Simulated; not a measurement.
Input (B3LYP-D3(BJ)/def2-TZVP):

Input:
```yaml
crystal:
  periodic: [false, false, false]
  atoms:
    - {symbol: Lu, position_ang: [-0.01295171, -0.00733887, -0.00190393]}
    - {symbol: F, position_ang: [-1.63792657, -1.03487606, 0.03652507]}
    - {symbol: F, position_ang: [-0.00849074, 1.75698919, -0.76641753]}
    - {symbol: F, position_ang: [1.61754961, -0.76381471, 0.68027715]}
basis:
  gaussian:
    orbitals: def2-TZVP
hamiltonian:
  xc: b3lyp
  dispersion: d3bj
total_charge: -1
magnetization: {spin_polarized: true, initial_magnetization: 1}
relax: {f_tol: 0.002, max_steps: 150}
```

Output:

```
WARN dft: RAYON_NUM_THREADS=1 ignored (pool sized by the plan → 1); use --threads N
Functional definition: B3LYP
integrals: 0.14 GiB planned
1307 factors; their error is unknown
mean field: 1.56 GiB planned
mean field evaluation 1: about -41802.8987 eV, gradient 2.0e1 eV
mean field evaluation 2: about -41800.7454 eV, gradient 5.3e1 eV
mean field evaluation 4: about -41803.5419 eV, gradient 1.6e0 eV
mean field evaluation 8: about -41803.5456 eV, gradient 2.2e-2 eV
mean field evaluation 16: about -41803.6593 eV, gradient 3.8e-5 eV
mean field -41803.65931186 eV, -1536.2561441728 hartree, gradient 3.8e-5 eV, S^2 0.750570; 0 other end points of the search recorded, 0 dependent functions left out
the calculation of the forces begins
reference -41803.65954213 eV, -1536.2561526349 hartree; 36, 35 occupied and 153, 154 virtual orbitals, 1307 factors
relax step   1: F+E_penalty+E_count = -41803.73863534 eV  Δ(F+E_penalty+E_count) = +0.000e0 eV  max|allowed force component| = 2.151e0 eV/Å  Δτ_max = 0.0000 Å  (30 SCF iters, accepted)
these checks for a lower state are left out or cut short: starts, cluster_reference, orbital_swaps, neighbouring_geometries, increment
integrals: 0.14 GiB planned
1307 factors; their error is unknown
mean field: 1.55 GiB planned
mean field -41803.98374277 eV, -1536.2680667888 hartree, gradient 2.4e-5 eV, S^2 0.750607; 0 other end points of the search recorded, 0 dependent functions left out
the calculation of the forces begins
reference -41803.98398313 eV, -1536.2680756219 hartree; 36, 35 occupied and 153, 154 virtual orbitals, 1307 factors
relax step   2: F+E_penalty+E_count = -41804.06129222 eV  Δ(F+E_penalty+E_count) = -3.227e-1 eV  max|allowed force component| = 2.884e-1 eV/Å  Δτ_max = 0.0849 Å  (37 SCF iters, accepted)
these checks for a lower state are left out or cut short: starts, cluster_reference, orbital_swaps, neighbouring_geometries, increment
integrals: 0.14 GiB planned
1307 factors; their error is unknown
mean field: 1.54 GiB planned
mean field evaluation 32: about -41803.9926 eV, gradient 1.4e-5 eV
mean field -41803.99255933 eV, -1536.2683907914 hartree, gradient 1.4e-5 eV, S^2 0.750613; 0 other end points of the search recorded, 0 dependent functions left out
the calculation of the forces begins
reference -41803.99280131 eV, -1536.2683996840 hartree; 36, 35 occupied and 153, 154 virtual orbitals, 1307 factors
relax step   3: F+E_penalty+E_count = -41804.06979090 eV  Δ(F+E_penalty+E_count) = -8.499e-3 eV  max|allowed force component| = 3.662e-2 eV/Å  Δτ_max = 0.0164 Å  (36 SCF iters, accepted)
these checks for a lower state are left out or cut short: starts, cluster_reference, orbital_swaps, neighbouring_geometries, increment
integrals: 0.14 GiB planned
1307 factors; their error is unknown
mean field: 1.54 GiB planned
mean field -41804.02927420 eV, -1536.2697400381 hartree, gradient 1.8e-5 eV, S^2 0.750474; 0 other end points of the search recorded, 0 dependent functions left out
the calculation of the forces begins
reference -41804.02952570 eV, -1536.2697492804 hartree; 36, 35 occupied and 153, 154 virtual orbitals, 1307 factors
relax step   4: F+E_penalty+E_count = -41804.10670058 eV  Δ(F+E_penalty+E_count) = -3.691e-2 eV  max|allowed force component| = 2.327e-1 eV/Å  Δτ_max = 0.2000 Å  (39 SCF iters, accepted)
these checks for a lower state are left out or cut short: starts, cluster_reference, orbital_swaps, neighbouring_geometries, increment
integrals: 0.14 GiB planned
1307 factors; their error is unknown
mean field: 1.55 GiB planned
mean field -41804.07866326 eV, -1536.2715550526 hartree, gradient 9.5e-6 eV, S^2 0.750327; 0 other end points of the search recorded, 0 dependent functions left out
the calculation of the forces begins
reference -41804.07892148 eV, -1536.2715645420 hartree; 36, 35 occupied and 153, 154 virtual orbitals, 1307 factors
relax step   5: F+E_penalty+E_count = -41804.15721246 eV  Δ(F+E_penalty+E_count) = -5.051e-2 eV  max|allowed force component| = 1.377e-1 eV/Å  Δτ_max = 0.1472 Å  (40 SCF iters, accepted)
these checks for a lower state are left out or cut short: starts, cluster_reference, orbital_swaps, neighbouring_geometries, increment
integrals: 0.14 GiB planned
1307 factors; their error is unknown
mean field: 1.55 GiB planned
mean field -41804.08943942 eV, -1536.2719510691 hartree, gradient 2.1e-5 eV, S^2 0.750270; 0 other end points of the search recorded, 0 dependent functions left out
the calculation of the forces begins
reference -41804.08969979 eV, -1536.2719606374 hartree; 36, 35 occupied and 153, 154 virtual orbitals, 1307 factors
relax step   6: F+E_penalty+E_count = -41804.16880154 eV  Δ(F+E_penalty+E_count) = -1.159e-2 eV  max|allowed force component| = 2.081e-2 eV/Å  Δτ_max = 0.0886 Å  (38 SCF iters, accepted)
these checks for a lower state are left out or cut short: starts, cluster_reference, orbital_swaps, neighbouring_geometries, increment
integrals: 0.14 GiB planned
1307 factors; their error is unknown
mean field: 1.55 GiB planned
mean field -41804.08953038 eV, -1536.2719544119 hartree, gradient 2.3e-5 eV, S^2 0.750272; 0 other end points of the search recorded, 0 dependent functions left out
the calculation of the forces begins
reference -41804.08979081 eV, -1536.2719639825 hartree; 36, 35 occupied and 153, 154 virtual orbitals, 1307 factors
relax step   7: F+E_penalty+E_count = -41804.16884916 eV  Δ(F+E_penalty+E_count) = -4.763e-5 eV  max|allowed force component| = 2.015e-3 eV/Å  Δτ_max = 0.0022 Å  (35 SCF iters, accepted)
these checks for a lower state are left out or cut short: starts, cluster_reference, orbital_swaps, neighbouring_geometries, increment
integrals: 0.14 GiB planned
1307 factors; their error is unknown
mean field: 1.55 GiB planned
mean field evaluation 64: about -41803.9738 eV, gradient 1.7e-1 eV
mean field -41804.08952681 eV, -1536.2719542808 hartree, gradient 2.7e-5 eV, S^2 0.750272; 0 other end points of the search recorded, 0 dependent functions left out
the calculation of the forces begins
reference -41804.08978724 eV, -1536.2719638511 hartree; 36, 35 occupied and 153, 154 virtual orbitals, 1307 factors
relax step   8: F+E_penalty+E_count = -41804.16884923 eV  Δ(F+E_penalty+E_count) = -6.465e-8 eV  max|allowed force component| = 6.628e-4 eV/Å  Δτ_max = 0.0006 Å  (23 SCF iters, accepted)
integrals: 0.14 GiB planned
1307 factors; their error is unknown
mean field: 1.55 GiB planned
mean field -41804.08952681 eV, -1536.2719542808 hartree, gradient 2.7e-5 eV, S^2 0.750272; 1 other end points of the search recorded, 0 dependent functions left out
the calculation of the forces begins
reference -41804.08978724 eV, -1536.2719638511 hartree; 36, 35 occupied and 153, 154 virtual orbitals, 1307 factors
Total energy: -41804.16910965 eV, -1536.2748788960 hartree
Atom 0 at    -0.107491     0.164661     0.404433 Å, force    -0.000189    -0.000173    -0.000070 eV/Å
Atom 1 at    -1.599530    -1.087496    -0.099369 Å, force    -0.000487    -0.000234     0.000078 eV/Å
Atom 2 at     0.022539     1.692077    -0.898752 Å, force     0.000609    -0.000257     0.000252 eV/Å
Atom 3 at     1.642663    -0.818282     0.542169 Å, force     0.000067     0.000663    -0.000260 eV/Å
Dipole moment:     0.026588    -0.047741    -0.113090 e Å
```
